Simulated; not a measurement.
The structure below was handed to an optimiser as a first guess. C2H5AlO (intended: SMILES C=C[O][AlH2]), torsions set: C1-C2-O3-Al4 = 60 deg, C2-O3-Al4-H8 = 120 deg.

```xyz
9

C     -1.3117    -0.6575    -0.4669
C     -0.0679    -0.7009    -0.9256
O      0.7672     0.4031    -0.7763
Al     1.2003     1.0845     0.9009
H     -1.6856     0.2315     0.0246
H     -1.9640    -1.5136    -0.5810
H      0.2888    -1.5999    -1.4150
H      2.7261     1.1381     1.3696
H      0.0467     1.6147     1.8696
```
Charge 0, spin multiplicity 1.

Q: Describe the outcome of relaxing it with PBE0-D3(BJ)/def2-TZVP, restricted as run.

A: After 16 energy evaluations the energy has fallen by 11.6 kcal/mol and the intended bonds are there. The end point (C1): minimum. The set torsions now read 43, -173°.

Final geometry:
```xyz
9

C     -1.3749    -0.5203    -0.6180
C     -0.0824    -0.8078    -0.7161
O      0.9320    -0.0059    -0.3545
Al     1.2600     1.0143     0.9671
H     -1.7258     0.4231    -0.2147
H     -2.1110    -1.2377    -0.9537
H      0.2510    -1.7534    -1.1399
H      2.5629     1.8857     0.8177
H      0.2882     1.0019     2.2119
```

The multiplicity was held at 1; other spin states were not compared, and one may lie lower. Bonds are judged by distance (1.2 times the sum of covalent radii, 1.32 for bridging hydrogen, 1.5 where pieces are held stiffly; atoms across a flat four-ring of two O, N, S or halogen bridges, and doubly bridged s-block atoms, are not joined).
